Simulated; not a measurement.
Reactions of `[OH][Ga]([F])[Cl]`.

Calculated with an electronic-structure code (gas phase, PBE0-D4/def2-TZVP geometries, no zero-point term in ΔE). CCSD(T)/CBS adds triple-zeta CCSD(T) − MP2 to the extrapolated MP2 energy (def2 sets, frozen cores). This one scheme is used for every species, atoms too. Functionals use def2-TZVPP. Open shells (•) are unrestricted, without spin–orbit coupling. Spin–orbit coupling would lower the free atoms: a little for Cl. For Br, Ga, Ge, Mg outer-core shells are correlated without core-valence functions, so the limit isn't a true one: a few kJ/mol of doubt a bond, and 10 to 20 or more in all where bonds break to atoms. Scalar relativity is left out up to krypton. One conformer a species, not always the lowest.

```
                                                                               reaction  CCSD(T)/CBS(def2) (kcal/mol)
      `[OH][Ga]([F])[Cl]` + `[CH3][GeH2][Br]` → `[OH][Ga]([Cl])[Br]` + `[CH3][GeH2][F]`                             ?
                                  `[OH][Ga]([F])[Cl]` + Cl• → `[O][Ga]([F])[Cl]`• + HCl                          21.0
                                        `[OH][Ga]([F])[Cl]` + H₂ → `[OH][GaH][F]` + HCl                          20.1
                                    `[OH][Ga]([F])[Cl]` + H• → `[O][Ga]([F])[Cl]`• + H₂                          18.6
`[OH][Ga]([F])[Cl]` + `B[Si](F)(F)[SiH3]` → `[BH2][Ga]([OH])[F]` + `F[Si](F)([SiH3])Cl`                          -9.3
   `[OH][Ga]([F])[Cl]` + `C[SiH2]B[NH][AlH2]` → `C[SiH2][Ga]([F])[Cl]` + `OB[NH][AlH2]`                         -32.5
                         `[OH][Ga]([F])[Cl]` + silanol → `[OH][Ga]([F])[O][SiH3]` + HCl                           9.5
            `[OH][Ga]([F])[Cl]` + `[Br][Mg][Br]` → `[F][Ga]([Cl])[Br]` + `[OH][Mg][Br]`                           4.9
                                 `[OH][Ga]([F])[Cl]` + H₂O → `[OH][Ga]([OH])[Cl]` + H–F                             ?
                             `[OH][Ga]([F])[Cl]` + ethanol → `CC[O][Ga]([F])[Cl]` + H₂O                             ?
```

Task: Fill in the missing values. (Estimate.)

Result: Computed: `[OH][Ga]([F])[Cl]` + `[CH3][GeH2][Br]` → `[OH][Ga]([Cl])[Br]` + `[CH3][GeH2][F]`: -5.6 kcal/mol; `[OH][Ga]([F])[Cl]` + H₂O → `[OH][Ga]([OH])[Cl]` + H–F: +4.1 kcal/mol; `[OH][Ga]([F])[Cl]` + ethanol → `CC[O][Ga]([F])[Cl]` + H₂O: -0.9 kcal/mol.

Largest T1 diagnostic: 0.015, for `[OH][GaH][F]`.

Wall-clock times of runs on species here (2 to 14 atoms): PBE0-D4/def2-TZVPP single point (24 runs), 0.05 to 13 s each on 2 to 4 threads, plus one NVIDIA H100 GPU for one of the runs; PBE0-D4/def2-TZVP relaxation (24 runs), 0.15 to 72 s each on 2 to 4 threads, plus one NVIDIA H100 GPU for 2 of the runs; CCSD(T)/def2-TZVPP single point (24 runs), 0.1 s to 13 min each on 2 to 4 threads, plus one NVIDIA H100 GPU for 3 of the runs; PBE0-D4/def2-TZVP vibrational analysis (23 runs), 0.15 s to 2.5 min each on 2 to 4 threads, plus one NVIDIA H100 GPU for 2 of the runs. They ran on various AMD EPYC, Arm Neoverse and Intel Xeon processors (where recorded). Some hosts and some GPUs were shared with other jobs. The program was a development build.
